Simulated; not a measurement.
`C[SiH](C)[SnH3]` → `C[CH]([SiH3])[SnH3]`  (isomerisation)

Isolated molecules relaxed with PBE0-D4/def2-TZVP; ΔE leaves out vibrations. CBS: MP2 limit from def2 TZ/QZ plus the TZ coupled-cluster correction, frozen cores. Functionals use def2-TZVPP. Elements past krypton have def2 core potentials. For Sn outer-core shells are correlated without core-valence functions, which leaves a few kJ/mol of doubt a bond.

`C[SiH](C)[SnH3]`:

Z-matrix (Å, degrees):
```
C
Si 1 1.876
H 1 1.092 2 111.2
H 1 1.094 2 110.5 3 120.0
H 1 1.093 2 110.9 3 -120.3
C 2 1.876 1 111.0 3 -178.5
Sn 2 2.567 1 110.1 3 59.3
H 2 1.493 1 109.1 3 -58.3
H 6 1.092 2 111.2 1 178.6
H 6 1.093 2 110.9 1 -61.2
H 6 1.094 2 110.5 1 58.6
H 7 1.711 2 112.1 1 -179.9
H 7 1.713 2 111.2 1 60.4
H 7 1.711 2 112.1 1 -59.2
```

`C[CH]([SiH3])[SnH3]`:

Cartesian coordinates in Å:
```
C -0.839 -1.177 -0.748
C -0.440 0.203 -0.217
Si 1.009 0.933 -1.143
Sn -0.043 0.123 1.904
H -1.098 -1.136 -1.811
H -1.703 -1.588 -0.219
H -0.022 -1.898 -0.645
H -1.279 0.902 -0.315
H 0.719 1.027 -2.603
H 2.211 0.070 -0.970
H 1.329 2.294 -0.633
H 0.211 1.687 2.542
H 1.338 -0.843 2.187
H -1.394 -0.596 2.671
```

Q: Is it downhill or uphill in electronic energy at CCSD(T)/CBS, and by how much? (Best estimate.)

A: the program gave: Uphill: ΔE = +92.2 kJ/mol.

Q: What do these levels give: PBE-D4, r2SCAN-D4, B2PLYP, PBE, r2SCAN, HF/def2-TZVPP, MP2/def2-TZVPP, SCS-MP2/def2-TZVPP, CCSD/def2-TZVPP, CCSD(T)/def2-TZVPP, HF/def2-QZVPP, MP2/def2-QZVPP? (Estimate.)

A: The calculation gave: PBE-D4 104.7, r2SCAN-D4 104.8, B2PLYP 97.2, PBE 107.3, r2SCAN 105.3, HF/def2-TZVPP 94.6, MP2/def2-TZVPP 87.5, SCS-MP2/def2-TZVPP 84.2, CCSD/def2-TZVPP 90.3, CCSD(T)/def2-TZVPP 88.7, HF/def2-QZVPP 94.1, MP2/def2-QZVPP 89.3 kJ/mol.

Largest T1 diagnostic among the species: 0.012.

In def2-TZVPP, CCSD(T) changes the Hartree–Fock value by −5.9 kJ/mol (the triples alone add −1.5 kJ/mol) and MP2 changes it by −7.1 kJ/mol. The D4 term adds −4.4 kJ/mol with B3LYP and −2.1 kJ/mol with PBE0; it sums over pairs of atoms, weighted by their polarisabilities, and B3LYP, whose exchange is more repulsive, gets the larger term.

B3LYP here is the variant with VWN-RPA as its local correlation; programs differ in this.

Wall-clock times of runs on species here (14 atoms): PBE0-D4/def2-TZVPP single point (2 runs), 1.4 to 3 s each; r2SCAN-D4/def2-TZVPP single point (2 runs), 2 to 3.3 s each; PBE-D4/def2-TZVPP single point (2 runs), 1.7 to 3.8 s each; MP2/def2-QZVPP single point (2 runs), 3.3 to 3.7 s each; CCSD(T)/def2-TZVPP single point (2 runs), 3.4 to 4.2 s each; PBE0-D4/def2-TZVP relaxation (2 runs), 8 to 27 s each. They ran on one NVIDIA H100 GPU, with 2 threads of AMD EPYC 7R13. The hosts and some GPUs were shared, so the times are rough. The program was a development build.
